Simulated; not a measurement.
Consider the ligand exchange at the Si–O bond: `CS[SiH2]O[SiH3]` + `[SiH3]C1=CN1` → `[SiH3]C1=CN1[SiH3]` + `CS[SiH2]O`.

Computed with an electronic-structure code on PBE0-D4/def2-TZVP structures; ΔE is electronic, products minus reactants. CCSD(T)/CBS adds triple-zeta CCSD(T) − MP2 to the extrapolated MP2 energy (def2 sets, frozen cores). DFT in def2-TZVPP. Each species was taken in one conformer, which may not be the lowest.

`CS[SiH2]O[SiH3]`:

Z-matrix (Å, degrees):
```
C
S 1 1.818
H 1 1.089 2 111.1
H 1 1.089 2 106.8 3 118.7
H 1 1.090 2 110.9 3 -122.7
Si 2 2.118 1 99.8 3 67.8
O 6 1.636 2 112.7 1 -67.5
H 6 1.483 2 110.2 1 51.1
H 6 1.482 2 105.2 1 172.0
Si 7 1.641 6 139.1 2 -31.9
H 10 1.483 7 107.6 6 -173.4
H 10 1.487 7 110.1 6 67.4
H 10 1.485 7 110.8 6 -53.5
```

`[SiH3]C1=CN1`:

Z-matrix (Å, degrees):
```
Si
C 1 1.828
H 1 1.485 2 109.2
H 1 1.484 2 108.9 3 -120.0
H 1 1.484 2 109.4 3 119.2
C 2 1.280 1 160.7 3 129.7
N 2 1.558 1 137.7 3 -69.0
H 6 1.077 2 153.0 1 -7.6
H 7 1.024 2 107.6 1 87.9
```

`[SiH3]C1=CN1[SiH3]`:

Z-matrix (Å, degrees):
```
Si
C 1 1.822
H 1 1.485 2 109.4
H 1 1.485 2 109.6 3 119.3
H 1 1.484 2 108.2 3 -120.1
C 2 1.282 1 164.7 3 138.3
N 2 1.611 1 136.7 3 -66.5
H 6 1.079 2 150.6 1 -16.2
Si 7 1.748 2 118.4 1 78.1
H 9 1.495 7 112.5 2 25.7
H 9 1.488 7 108.4 2 146.8
H 9 1.484 7 107.9 2 -94.8
```

`CS[SiH2]O`:

Cartesian coordinates in Å:
```
C 0.780 1.484 0.337
S 1.016 -0.204 0.971
Si -0.207 -1.272 -0.391
O -1.802 -0.873 -0.298
H -0.270 1.772 0.373
H 1.154 1.569 -0.683
H 1.354 2.148 0.983
H 0.041 -2.698 -0.058
H 0.156 -0.953 -1.791
H -2.222 -0.974 0.558
```

```json
{"level": "PBE-D4", "ΔE (kcal/mol)": "15.9", "difference from CCSD(T)/CBS": "-3.0"}
{"level": "r2SCAN-D4", "ΔE (kcal/mol)": "17.8", "difference from CCSD(T)/CBS": "-1.1"}
{"level": "ωB97X-V", "ΔE (kcal/mol)": "19.3", "difference from CCSD(T)/CBS": "0.4"}
{"level": "B2PLYP", "ΔE (kcal/mol)": "18.3", "difference from CCSD(T)/CBS": "-0.6"}
{"level": "PBE", "ΔE (kcal/mol)": "15.8", "difference from CCSD(T)/CBS": "-3.1"}
{"level": "r2SCAN", "ΔE (kcal/mol)": "17.7", "difference from CCSD(T)/CBS": "-1.2"}
{"level": "PBE0", "ΔE (kcal/mol)": "17.5", "difference from CCSD(T)/CBS": "-1.4"}
{"level": "HF/def2-TZVPP", "ΔE (kcal/mol)": "22.4", "difference from CCSD(T)/CBS": "3.5"}
{"level": "MP2/def2-TZVPP", "ΔE (kcal/mol)": "18.0", "difference from CCSD(T)/CBS": "-0.9"}
{"level": "SCS-MP2/def2-TZVPP", "ΔE (kcal/mol)": "19.1", "difference from CCSD(T)/CBS": "0.2"}
{"level": "CCSD/def2-TZVPP", "ΔE (kcal/mol)": "19.9", "difference from CCSD(T)/CBS": "1.0"}
{"level": "CCSD(T)/def2-TZVPP", "ΔE (kcal/mol)": "18.9", "difference from CCSD(T)/CBS": "0.0"}
{"level": "HF/def2-QZVPP", "ΔE (kcal/mol)": "22.7", "difference from CCSD(T)/CBS": "3.8"}
{"level": "MP2/def2-QZVPP", "ΔE (kcal/mol)": "18.1", "difference from CCSD(T)/CBS": "-0.8"}
{"level": "SCS-MP2/def2-QZVPP", "ΔE (kcal/mol)": "19.2", "difference from CCSD(T)/CBS": "0.3"}
{"level": "MP2/CBS(def2)", "ΔE (kcal/mol)": "18.0", "difference from CCSD(T)/CBS": "-0.9"}
{"level": "CCSD(T)/CBS", "ΔE (kcal/mol)": "18.9", "difference from CCSD(T)/CBS": "0"}
```

Largest T1 diagnostic among the species: 0.014.

From PBE to PBE0 (25 % exact exchange), in def2-TZVPP and without D4, ΔE moves by +1.7 kcal/mol. In def2-TZVPP, CCSD(T) changes the Hartree–Fock value by −3.5 kcal/mol (the triples alone add −1.0 kcal/mol) and MP2 changes it by −4.4 kcal/mol.

CCSD(T)/CBS has its own doubt, a few kJ/mol and more with outer-core shells, so smaller differences from it don't rank the levels.

Wall-clock times of runs on species here (9 to 13 atoms): PBE-D4/def2-TZVPP single point (4 runs), 2.9 to 3.8 s each on 2 to 4 threads; PBE0-D4/def2-TZVPP single point (4 runs), 3 to 4.9 s each on 2 to 4 threads; wB97X-V/def2-TZVPP single point (4 runs), 9 to 12 s each on 2 to 4 threads; MP2/def2-QZVPP single point (4 runs), 24 to 36 s each on 2 to 4 threads; CCSD(T)/def2-TZVPP single point (4 runs), 73 s to 5.3 min each on 2 to 4 threads; PBE0-D4/def2-TZVP vibrational analysis (2 runs), 2.1 to 3 min each on 2 threads. They ran on Arm Neoverse V1 or Arm Neoverse V2. The hosts were shared with other jobs. The program was a development build.
